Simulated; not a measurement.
Reactions of `C[Se][AlH][F]`.

Isolated molecules relaxed with PBE0-D4/def2-TZVP; ΔE leaves out vibrations. CBS: MP2 limit from def2 TZ/QZ plus the TZ coupled-cluster correction, frozen cores. This one scheme is used for every species, atoms too. Double bonds are as drawn, so ΔE can hold a change between cis and trans. Functionals use def2-TZVPP. No spin–orbit coupling; open shells (•) take unrestricted orbitals. Spin–orbit coupling would lower the free atoms: a little for Al, C, F; clearly for Se. def2 core potentials past Kr. For Ga, Se, Sn outer-core shells are correlated without core-valence functions, so the limit isn't a true one: a few kJ/mol of doubt a bond, and 10 to 20 or more in all where bonds break to atoms. Scalar relativity is left out up to krypton. One conformer a species, not always the lowest. Close contacts that the SMILES don't draw, and that count in the energies: Al···F 2.01 Å in `FC[Se][AlH2]`.

```
                                                                           reaction  HF/CBS(def2) (kJ/mol)  ωB97M-V (kJ/mol)
                              `C[Se][AlH][F]` → `[CH2]` (triplet) + `[F][AlH][SeH]`                    273               425
                                                   `C[Se][AlH][F]` → `FC[Se][AlH2]`                    273               260
          `C[Se][AlH][F]` + `C[BH][GaH][CH3]` → `[CH3][GaH][Se]C` + `C[BH][AlH][F]`                     11                18
         `C[Se][AlH][F]` + `N/C=C/[SiH2]Cl` → `N/C=[CH]/[AlH][F]` + `C[Se][SiH2]Cl`                     47                40
                                       `C[Se][AlH][F]` → Al• + C• + F• + 4 H• + Se•                   2050              2744
                                `C[Se][AlH][F]` + `PP` → `C[Se]P` + `[F][AlH][PH2]`                     51                49
                             `C[Se][AlH][F]` + `CNC` → `C[N](C)[AlH][F]` + `C[SeH]`                     25                20
                       `C[Se][AlH][F]` + `C=CCC#N` → `C=[CH][AlH][F]` + `C[Se]CC#N`                    124               116
        `C[Se][AlH][F]` + `CB[CH](F)[AlH2]` → `C[Se][Al]([F])[F]` + `CB[CH2][AlH2]`                   -342              -293
`C[Se][AlH][F]` + `[CH3][SnH2][SiH3]` → `[CH3][SnH]([CH3])[SiH3]` + `[F][AlH][SeH]`                    -33               -36
```

**Question.** Give the CCSD(T)/CBS values in the same order. (Best estimate.)

**Answer.** Computed: 423, 271, 17, 42, 2768, 49, 24, 119, -307, -42 kJ/mol.

Largest T1 diagnostic: 0.018, for Al•.

Wall-clock times of runs on species here (3 to 14 atoms): PBE0-D4/def2-TZVPP single point (24 runs), 0.5 to 5 s each on 2 to 4 threads, plus one NVIDIA H100 GPU for one of the runs; wB97M-V/def2-TZVPP single point (24 runs), 1.6 to 16 s each on 2 to 4 threads, plus one NVIDIA H100 GPU for one of the runs; PBE0-D4/def2-TZVP relaxation (24 runs), 2.4 to 56 s each on 2 to 4 threads, plus one NVIDIA H100 GPU for one of the runs; PBE0-D4/def2-TZVP vibrational analysis (17 runs), 1.9 s to 3.6 min each on 2 to 4 threads. They ran on various AMD EPYC, Arm Neoverse and Intel Xeon processors (where recorded). Some hosts and some GPUs were shared, so the times are rough. The program was a development build.
